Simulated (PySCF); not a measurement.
A species of formula C6H4F2 has this rotational fingerprint, computed with PBE0-D3(BJ)/def2-SVP geometry optimisation, gas phase (PySCF 2.14.0):

- Rotational constants: A = 3271, B = 2231, C = 1326 MHz
- Dipole components: |μa| = 2.27 D, |μb| = 0.00 D, |μc| = 0.00 D
- Inertial defect: 0.00 u·Å²
- κ: -0.07

Task: Which structure is it? (One computed conformer of each.)
A. `Fc1ccc(F)cc1`
B. `Fc1c(F)cccc1`

Result: B. It is Fc1ccccc1F, an asymmetric top, point group C2v. The candidates at the same level (rigid rotor, commonest isotopes):

```json
{"SMILES": "Fc1ccc(F)cc1", "A (MHz)": "5668", "B (MHz)": "1428", "C (MHz)": "1141", "μa (D)": "0.00", "μb (D)": "0.00", "μc (D)": "0.00", "Δ (u·Å²)": "0.00", "point group": "D2h", "rotor": "asymmetric top"}
{"SMILES": "Fc1ccccc1F", "A (MHz)": "3271", "B (MHz)": "2231", "C (MHz)": "1326", "μa (D)": "2.27", "μb (D)": "0.00", "μc (D)": "0.00", "Δ (u·Å²)": "0.00", "point group": "C2v", "rotor": "asymmetric top"}
```

`Fc1ccc(F)cc1` has A 73 % too high. In the right answer the symmetry axis of this C2v structure is a, so μb and μc vanish by symmetry. No structure here is proved a minimum.

Of two timed runs behind this (PBE0-D3(BJ)/def2-SVP geometry optimisation; inputs of 12 atoms), the shorter took 50 s of wall time and the longer 52 s, on one thread of Intel Xeon at 2.3 GHz (where recorded). Some hosts were shared with other jobs.
